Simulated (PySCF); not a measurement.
Compound: C7H11O (doublet state).
SMILES with atom numbers: `[CH2:1]=[C:2]=[CH:3][C:4]([OH:5])[CH2:6][CH2:7][CH3:8]` (hydrogens: H9, H10 on C1; H11 on C3; H12 on O5; H13, H14 on C6; H15, H16 on C7; H17, H18, H19 on C8)

Structure used (GFN2-xTB), in Å, numbered top down from 1:
```
atom  x, y, z in Å
C1     2.5827    1.2977   -0.9097
C2     2.1704    0.2075   -0.3576
C3     1.7611   -0.9259    0.2330
C4     0.4631   -1.4123    0.2109
O5     0.1156   -2.5691    0.8541
C6    -0.6673   -0.7077   -0.4581
C7    -1.2358    0.4204    0.4178
C8    -2.3716    1.1522   -0.2837
H9     2.9461    1.3338   -1.9304
H10    2.5939    2.2486   -0.3889
H11    2.5151   -1.5030    0.7618
H12    0.8866   -2.9468    1.2937
H13   -0.3177   -0.2785   -1.3997
H14   -1.4559   -1.4329   -0.6643
H15   -0.4326    1.1221    0.6512
H16   -1.5962   -0.0052    1.3561
H17   -3.1822    0.4659   -0.5184
H18   -2.7641    1.9433    0.3512
H19   -2.0210    1.5991   -1.2113
```

The hyperfine couplings belong to this conformer and change with its torsions.

Theory: UKS B3LYP, pcH-1 on C H O, non-relativistic, mean-field spin-orbit, GIAO in PySCF. Isolated species at its GFN2-xTB geometry (one conformer only). Couplings are sensitive to structure, and on GFN2-xTB geometries they can be far from those on DFT ones. No stability test was run, so a lower SCF solution isn't excluded.

(1) What is the g tensor, term by term?

(2) What are the electron Larmor frequencies g μB B/h along the three axes at 3350 mT?

(3) At 9.722 GHz, how far is the centre of the isotropic spectrum from where a free electron (g = 2.002319) resonates?

(4) In a frozen sample, at which fields do the three g values resonate at 9.5, 34, 94 and 263 GHz (hyperfine left aside), and which band first spreads them over more than twice a line width of 1.0 mT?

## Answers

(1) 
| Δg (ppm) | 1 | 2 | 3 |
| --- | --- | --- | --- |
| relativistic mass correction | -182 | -182 | -182 |
| gauge correction | 0 | 45 | 42 |
| orbital Zeeman/spin–orbit | -18 | 60 | 1619 |
| total | -200 | -77 | 1478 |

So g = 2.00212, 2.00224, 2.00380 and g_iso = 2.00272; the tensor is close to axial: the two nearest values differ by 7 % of g3 − g1. Axes: g2 points within 15° of the C1–C2 bond and g3 points within 11° of the C4–C6 bond.

(2) 93.8742, 93.8800, 93.9529 GHz for g1, g2 and g3, a range of 78.7 MHz.

(3) B = hν/(g μB) with μB/h = 13.99624 MHz/mT gives 346.91 mT for the free electron and 346.84 mT at g_iso, 0.07 mT lower.

(4) 
| band | GHz | B(g3) mT | B(g2) mT | B(g1) mT | spread mT |
| --- | --- | --- | --- | --- | --- |
| X | 9.5 | 338.73 | 339.00 | 339.02 | 0.28 |
| Q | 34.0 | 1212.31 | 1213.25 | 1213.33 | 1.02 |
| W | 94.0 | 3351.68 | 3354.28 | 3354.49 | 2.81 |
| J | 263.0 | 9377.57 | 9384.85 | 9385.43 | 7.86 |

The spread grows in proportion to the frequency. W band is the first where it exceeds 2.0 mT.

The largest Mulliken spin populations are on C2 (+0.57), C4 (+0.57), C3 (-0.22) and C1 (-0.11).

The HOMO–LUMO gaps are 4.22 eV among the α and 6.03 eV among the β orbitals.

Time: 99 s (grids of density and orbitals included); peak memory 1.1 GiB. Hardware: an Arm Neoverse V1 with one thread, shared host with 32 logical CPUs at a one-minute load of 24.
